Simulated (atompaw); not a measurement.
## neodymium: PAW (atompaw) pseudisation with LDA (PW92), scalar-relativistic reference atom.

The input file (atompaw 4.2.0.5):

```
Nd 60
LDA-PW scalarrelativistic loggrid 2001 logderivrange -4 5 226
6 6 5 4 0 0
6 0 1.75
6 1 0.25
5 2 0
4 3 4
0 0 0
c
c
c
c
c
v
c
c
c
v
v
c
c
v
v
3
2.85 2.15 2.50 1.75
y
0.3
n
n
y
3.9
n
y
1.7
n
custom polynom2 7 10 vanderbiltortho sinc
4 1 troulliermartins
2.85
2.85
2.45
2.65
2.60
2.85
1.70
1.70
PWSCFOUT
UPFDX 0.0125d0 UPFXMIN -7.d0 UPFZMESH 60.d0
END
```

Command:

```bash
atompaw < Nd.input > Nd.log
```

Output (summary file):

```
Completed calculations for Nd (AE)

 Exchange-correlation type: LDA, Perdew-Wang correlation

 Radial integration grid is logarithmic
 r0 =   1.1230283E-04 h =   6.7381698E-03   n =      2001 rmax =   8.0000000E+01

 Scalar relativistic calculation

 AEatom converged in 115 iterations
   nz     =  60.00
   delta  =       2.147254638874E-15

 All Electron Orbital energies:
  n  l      occupancy      energy
  1  0      2.0000000E+00 -3.1869559E+03
  2  0      2.0000000E+00 -5.1556510E+02
  3  0      2.0000000E+00 -1.1183194E+02
  4  0      2.0000000E+00 -2.2223158E+01
  5  0      2.0000000E+00 -3.0060354E+00
  6  0      1.7500000E+00 -2.8084716E-01
  2  1      6.0000000E+00 -4.6110266E+02
  3  1      6.0000000E+00 -9.4655340E+01
  4  1      6.0000000E+00 -1.6593367E+01
  5  1      6.0000000E+00 -1.6524425E+00
  6  1      2.5000000E-01 -1.0549055E-01
  3  2      1.0000000E+01 -7.0767967E+01
  4  2      1.0000000E+01 -8.5899400E+00
  5  2      0.0000000E+00 -1.6924468E-01
  4  3      4.0000000E+00 -1.6540971E-01

 Total energy
   Total                    :   -19234.15209615086496

 ---
 Completed calculations for Nd (SC)

 Exchange-correlation type: LDA, Perdew-Wang correlation

 Radial integration grid is logarithmic
 r0 =   1.1230283E-04 h =   6.7381698E-03   n =      2001 rmax =   8.0000000E+01

 Scalar relativistic calculation

 SCatom converged in   4 iterations
   nz     =  60.00
   delta  =       2.582936795570E-15

 Valence Electron Orbital energies:
  n  l      occupancy      energy
   6  0      1.7500000E+00 -2.8084716E-01
   5  1      6.0000000E+00 -1.6524425E+00
   6  1      2.5000000E-01 -1.0549055E-01
   5  2      0.0000000E+00 -1.6924469E-01
   4  3      4.0000000E+00 -1.6540971E-01

 Total energy
   Total                    :   -19234.15209614416017
   Valence                  :     -492.07748443437794

 PAW parameters:
       lmax =            3
         rc =    2.8671915733747548
        irc =         1507
   rc_shape =    2.1604511424268815
    rc_vloc =    2.5056895315827905
    rc_core =    1.7531632433892148
   Vloc: Norm-conserving Troullier-Martins with l= 4;e=   1.0000E+00
   Projector type: improved polynomial pseudization + Vanderbilt ortho.
   Sinc^2 compensation charge shape zeroed at   2.1605E+00

 Number of basis functions     8
 No.   n  nodes  l      Energy         Cp coeff         Occ
  1    6    5    0   -0.2808472E+00  0.2763150E+03  0.1750000E+01
  2  999    6    0    0.3000000E+00  0.3143252E+02  0.0000000E+00
  3    5    3    1   -0.1652443E+01  0.1345685E+01  0.6000000E+01
  4    6    4    1   -0.1054906E+00  0.1842032E+02  0.2500000E+00
  5    5    2    2   -0.1692447E+00  0.1542392E+02  0.0000000E+00
  6  999    3    2    0.3900000E+01 -0.3253755E+00  0.0000000E+00
  7    4    0    3   -0.1654097E+00  0.3492251E+02  0.4000000E+01
  8  999    1    3    0.1700000E+01 -0.1408220E+03  0.0000000E+00

 Eigenvalues of overlap operator (in the basis of projectors):
    1        7.31304293E-01
    2        1.00536445E+00
    3        1.37169132E+00
    4        5.57300736E+00
    5        4.55964375E+03
    6        8.35917173E+04
    7        1.11444619E+05
    8        2.95199344E+05

 Orbital leakage outside PAW augmentation regions
   orb  is_core?  %out_of_sphere
   1 0    T           0.00
   2 0    T           0.00
   3 0    T           0.00
   4 0    T           0.00
   5 0    T           1.16
   6 0    F          85.86
   2 1    T          -0.00
   3 1    T          -0.00
   4 1    T           0.00
   5 1    F           5.03
   6 1    F          95.94
   3 2    T           0.00
   4 2    T           0.00
   5 2    F          51.18
   4 3    F           3.23

 Summary of PAW energies
   Total valence energy     :   -492.07758655038833
   Smooth energy            :     18.79279266337029
   One center               :   -510.87037921375861
   Smooth kinetic           :     13.40061360464758
   Vloc energy              :     -1.96911493326430
   Smooth exch-corr         :     -7.47377559042911
   One-center xc            :   -422.93143148995284
```

Note: ghost state, extra bound levels that the all-electron valence spectrum of the same l lacks: s at -48.3 eV. A true bound ghost makes a file unfit for plane-wave use.

The run took about 57 s on one core of a shared server CPU.
